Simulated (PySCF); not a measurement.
# How the electrostatic solvation energy scales with the dielectric constant

System: C2H7S (SMILES C[SH+]C), charge +1, singlet, at a GFN2-xTB geometry. Level: HF/6-31+G* run with PySCF. Sums are taken with unrounded values, so a last digit can differ.

IEF-PCM at a fixed geometry gives E(solvent) - E(gas) = -63.19 kcal/mol in water (ε = 78.3553). Other solvents: methanol (ε = 32.613), tetrahydrofuran (ε = 7.4257).

Estimate the other solvents by scaling with f(ε) = 1 - 1/ε (Born, for a charge).

f = 0.9872 for water; each estimate is -63.19 × f(ε)/0.9872.
| solvent | f(ε) | estimate (kcal/mol) | IEF-PCM run (kcal/mol) |
|---|---|---|---|
| methanol | 0.9693 | -62.05 | -62.01 |
| tetrahydrofuran | 0.8653 | -55.39 | -55.16 |
A sphere with this energy has the Born radius q²f/(2|ΔE|) = 2.59 Å. Cavity and dispersion terms are in neither column.
